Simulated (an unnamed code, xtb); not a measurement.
One start relaxed at several levels (xtb for GFN2-xTB, else the unnamed code in def2-TZVP with def2 ECPs; the unnamed code runs unrestricted): SnCl3 (intended: SMILES [Cl][Sn]([Cl])[Cl]), all coordinates scaled by 0.88.

```xyz
4

Sn    -0.3919     0.3706     0.2808
Cl     0.0998     1.0413    -1.6761
Cl     1.4466     0.1882     1.3314
Cl    -1.1544    -1.6001     0.0638
```
Charge 0, spin multiplicity 2.

Bonds are judged by distance (1.2 times the sum of covalent radii, 1.32 for bridging hydrogen, 1.5 where pieces are held stiffly; atoms across a flat four-ring of two O, N, S or halogen bridges, and doubly bridged s-block atoms, are not joined).

The multiplicity alone is fixed; the levels may sit in different spatial states.

| level | first stationary point | lowering from it (kcal/mol) | final structure | point group | Cl–Sn bonds (Å) | lowest mode (cm⁻¹) | rough cost (core-s, shared machine) |
|---|---|---|---|---|---|---|---|
| GFN2-xTB | minimum | 0.0 | same bonds | C3v | 2.414 | 78 | - |
| PBE | minimum | 0.0 | same bonds | C3v | 2.367 | 89 | 100 |
| PBE0 | minimum | 0.0 | same bonds | C3v | 2.332 | 97 | 200 |

Spin–orbit coupling is left out, which matters for heavy atoms.
GFN2-xTB: This xTB method has no spin polarisation; the multiplicity only sets the occupations.
PBE, PBE0: At the end point <S²> = 0.75.
